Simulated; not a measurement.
`CB(Cl)CF` + `O[SiH3]` → `CB(Cl)O[SiH3]` + `CF` at 298.15 K and 1 bar (ligand exchange at a B–C bond).

Isolated molecules relaxed with PBE0-D4/def2-TZVP; ΔE leaves out vibrations. CCSD(T)/CBS is the MP2 limit (def2-TZVPP, def2-QZVPP) plus CCSD(T) − MP2 in def2-TZVPP, frozen cores. This one scheme is used for every species. Each species was taken in one conformer, which may not be the lowest.

```
        species  CCSD(T)/CBS energy (Eh)  H − E (kJ/mol)  S (J/(mol·K))
     `CB(Cl)CF`               -663.52447           207.4          349.4
      `O[SiH3]`               -366.69042           113.6          257.8
`CB(Cl)O[SiH3]`               -890.63314           212.4          365.4
           `CF`               -139.63461           113.4          222.6
```

H − E and S are ideal-gas, rigid-rotor, harmonic terms from PBE0-D4/def2-TZVP, for one conformer and one mirror image of each species. 1 Eh = 2625.50 kJ/mol, R = 8.31446 J/(mol·K).

Problem. By hand: ΔE, ΔH, ΔS and ΔG.

Solution. ΔE = (-890.63314) + (-139.63461) − (-663.52447) − (-366.69042) = -0.05286 Eh = -138.8 kJ/mol. Δ(H − E) = 212.4 + 113.4 − 207.4 − 113.6 = 4.8, so ΔH = -134.0 kJ/mol. ΔS = 365.4 + 222.6 − 349.4 − 257.8 = -19.2 J/(mol·K). ΔG = -134.0 − 298.15 × (-19.2)/1000 = -128.3 kJ/mol.

Problem. By hand: the equilibrium constant, and the temperature at which ΔG would vanish if ΔH and ΔS stayed fixed.

Solution. log₁₀ K = −ΔG/(RT ln 10) = 22.5. ΔG = 0 at ΔH/ΔS = 6979 K, far beyond where these terms or the molecules hold.

ΔH outweighs TΔS. A doubt of 5 kJ/mol in ΔE shifts log₁₀ K by 0.9 here. Other conformers and mirror images would add mixing entropy, several J/(mol·K) or more a flexible species. Modes under 60 cm⁻¹, often nearly free rotors, make the harmonic entropy too high. These are equilibria of isolated gas molecules and say nothing of rates. Largest T1 diagnostic: 0.012 (customary marks: 0.02 for closed shells, 0.045 for open ones).

Wall-clock times of runs on species here (5 to 11 atoms): PBE0-D4/def2-TZVPP single point (4 runs), 0.55 to 3.8 s each on 2 to 4 threads; MP2/def2-QZVPP single point (3 runs), 4.3 to 31 s each on 2 to 4 threads; CCSD(T)/def2-QZVPP single point, 16 s on 2 threads; PBE0-D4/def2-TZVP relaxation (4 runs), 4.2 to 60 s each on 2 to 4 threads; CCSD(T)/def2-TZVPP single point (4 runs), 1.5 s to 2.9 min each on 2 to 4 threads; PBE0-D4/def2-TZVP vibrational analysis (4 runs), 7.5 s to 2.5 min each on 2 to 4 threads. The processor was Intel Xeon Platinum 8488C (where recorded). Some hosts were shared, and the program was a development build.
